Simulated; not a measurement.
The numbers below are computed, except where a source is named.
Mt I, 109 electrons, occupied as [Rn] 5f14 6d7 7s2 (a chosen configuration; the ground configuration is not known). Code: a radial shooting solver on a logarithmic mesh with Libxc functionals. Model: scalar-relativistic Kohn-Sham, PBE, spin-unpolarised, spherical densities, point nucleus.

Unscreened Slater integrals over Kohn-Sham orbitals (hartree).

| integral | value |
|---|---|
| F0(6d,6d) | 0.45774 |
| F2(6d,6d) | 0.23663 |
| F4(6d,6d) | 0.15592 |
| F0(6d,7s) | 0.37822 |
| G2(6d,7s) | 0.14044 |
| F0(6d,5f) | 0.58606 |
| F2(6d,5f) | 0.16410 |
| F4(6d,5f) | 0.080069 |
| G1(6d,5f) | 0.057843 |
| G3(6d,5f) | 0.050447 |
| G5(6d,5f) | 0.040231 |
| F0(6d,6p) | 0.54332 |
| F2(6d,6p) | 0.25420 |
| G1(6d,6p) | 0.27754 |
| G3(6d,6p) | 0.17375 |
| F0(7s,7s) | 0.33738 |
| F0(7s,5f) | 0.43394 |
| G3(7s,5f) | 0.017238 |
| F0(7s,6p) | 0.41526 |
| G1(7s,6p) | 0.045083 |
| F0(5f,5f) | 1.1651 |
| F2(5f,5f) | 0.59177 |
| F4(5f,5f) | 0.39338 |
| F6(5f,5f) | 0.29183 |
| F0(5f,6p) | 0.83676 |
| F2(5f,6p) | 0.34055 |
| G2(5f,6p) | 0.17208 |
| G4(5f,6p) | 0.13536 |
| F0(6p,6p) | 0.71435 |
| F2(6p,6p) | 0.39107 |

Derived for the open shells (J is the average intra-shell exchange parameter used in DFT+U). 6d: Racah B = F2/49 - 5 F4/441 = 0.003061 hartree, C = 35 F4/441 = 0.01237 hartree, C/B = 4.04, F4/F2 = 0.659, J = (F2 + F4)/14 = 0.02804 hartree.

Timing: the run behind this took 0.24 s on one thread (processor not recorded).
